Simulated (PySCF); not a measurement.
## A series of derivatives of CC[SiH2]C(Cl)Cl

Parent skeleton `[CH3:1][CH2:2][SiH2:3][CH:4]([Cl:5])[Cl:6]`; one hydrogen on atom 1 is replaced by X. Hydrogens on one atom are averaged.

Theoretical values (PySCF 2.14): structure optimised with GFN2-xTB, shieldings: GIAO PBE0/pcSseg-1. A single conformation, isolated molecule, no relativistic terms, fast rotation and ring inversion assumed for equivalent nuclei.

Chemical shifts δ = σref − σ; $^{13}$C (186.93 ppm), $^{29}$Si (349.16 ppm), $^{1}$H (31.72 ppm) against TMS; $^{35}$Cl (949.78 ppm) vs HCl, all at this level.

Parent (X = H): C1 9.3, C2 1.9, Si3 -25.9, C4 71.8, Cl5/Cl6 212.4, H(C1) 1.15, H(C2) 1.35, H(Si3) 4.23, H(C4) 5.70 ppm. Effects are Δδ = δ(X) − δ(H), positive for deshielding.

**Question.** Order these by the shift of Si3, most shielded first.
A. X = CF3
B. X = COCH3
C. X = CH=NH
D. X = OCH3

**Answer.** B (-23.1 ppm), C (-3.2 ppm), A (-1.0 ppm), D (+8.2 ppm).

**Question.** Order these by the shift of C2, most shielded first.
A. X = OCH3
B. X = vinyl
C. X = CH=NMe
D. X = CF3

**Answer.** D (+0.0 ppm), C (+3.0 ppm), B (+8.7 ppm), A (+13.9 ppm).

**Question.** Order these by the shift of Cl5/Cl6, most shielded first.
A. X = COCH3
B. X = CF3
C. X = OCH3
D. X = CH=NH

**Answer.** A (-27.6 ppm), B (-4.8 ppm), D (+1.0 ppm), C (+18.5 ppm).

Cost: 8 timed runs behind this (PBE0/pcSseg-1 NMR shielding; inputs of 14 to 20 atoms) took 37 s to 1.8 min of wall time each (median 67 s), on one thread of Arm Neoverse N1 or Arm Neoverse V1. The hosts were shared with other jobs.
